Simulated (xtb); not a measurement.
xtb input:

```bash
xtb mol.xyz --gfn 2 --ohess tight --chrg 1 --uhf 0
```
mol.xyz:
```
12

C      2.85815214     0.17644194    -0.38436020
C      1.58782394     0.06221407     0.25939816
O      1.25585135    -0.18754716     1.35378217
O      0.44726719     0.14136586    -0.71582223
Ge    -1.43559951    -0.08043101    -0.07159107
H      2.98019960     1.22152502    -0.87497316
H      3.03286324    -0.52215297    -1.17767501
H      3.63733163     0.14162298     0.39815013
H      0.63043193     0.29005058    -1.66537729
H     -2.12774439     0.11538800    -1.39214454
H     -1.55144949     1.11798012     0.93537063
H     -1.38783702    -1.44599586     0.54724547
```

Question: Which total energy does the run end on?

Answer: -17.49886 Eh (GFN2-xTB).

It need not be the lowest isomer of its formula.
